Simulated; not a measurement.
Cr3+, configuration [Ne] 3s1 3p6 3d4 (not the ground configuration).

Calculated with a radial shooting solver on a logarithmic mesh with Libxc functionals: scalar-relativistic Kohn-Sham, PBE, spin-polarised, spherical densities, finite nucleus; open shells are filled with parallel spins first; Fermi nuclear charge, rms radius 3.6452 fm.

Energy parts (eV):
total: -28466.118
kinetic: 28756.337
electron-nucleus: -67100.151
Hartree: 11173.879
exchange-correlation: -1296.183

Orbitals (lengths in bohr, moments of r in powers of bohr):
orbital,occ.,eigenvalue (eV),<r^4>
1s up,1,-5925.176,0.00007588
1s down,1,-5924.679,0.00007588
2s up,1,-710.3895,0.01812
2s down,1,-708.0763,0.01792
2p up,3,-603.8959,0.01419
2p down,3,-602.0060,0.01399
3s up,1,-116.4355,1.282
3s down,0,-109.8374,1.338
3p up,3,-87.3460,1.740
3p down,3,-80.9900,1.867
3d up,4,-42.3182,4.367
3d down,0,-36.6068,5.601

The highest occupied level is 3d up at -42.318 eV. The configuration is held as typed, so some empty levels lie below it. Spin moment in Bohr magnetons: 5.

Cost: the run behind this needed 0.12 s of wall time on one thread (processor not recorded).
